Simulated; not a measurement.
System: CH₈ClOSi₂, net charge 1, singlet state. It need not be the lowest isomer of its formula. 
Structure (B3LYP-D3(BJ)/def2-TZVP minimum search):
```
O
H 1 0.9706
Si 1 1.7920 2 115.63
H 3 1.4654 1 101.64 2 -149.42
H 3 1.4664 4 114.68 1 112.11
H 3 1.4665 4 115.72 5 137.65
Si 1 1.8068 2 114.18 3 -171.38
H 7 1.4654 1 99.21 2 -17.57
C 7 1.8323 8 118.73 1 112.99
H 9 1.0912 7 112.07 8 -173.75
H 9 1.0919 10 109.50 7 -123.69
H 9 1.0930 10 107.31 11 -117.05
Cl 7 2.0172 8 112.03 1 -109.68
```
Charge +1, spin multiplicity 1.

Basis-set convergence of Hartree-Fock and CCSD(T) correlation energies (hartree) with the program. Valence correlation only, unless marked. Spin-orbit coupling is left out. Non-relativistic.

| basis | functions | E(HF) | E(corr, CCSD(T)) |
|---|---|---|---|
| cc-pV(D+d)Z | 137 | -1154.65408 | -0.74882 |
| cc-pV(T+d)Z | 289 | -1154.74155 | -0.94202 |
| cc-pV(Q+d)Z | 542 | -1154.76230 | -1.00559 |

Extrapolating the two largest sets (X = 3 and 4) as X^-3: E(corr) = (64·(-1.00559) - 27·(-0.94202))/37 = -1.0520 Eh, an estimate of the basis-set limit. The largest set recovers 95.6 % of it, the smallest 71.2 %.
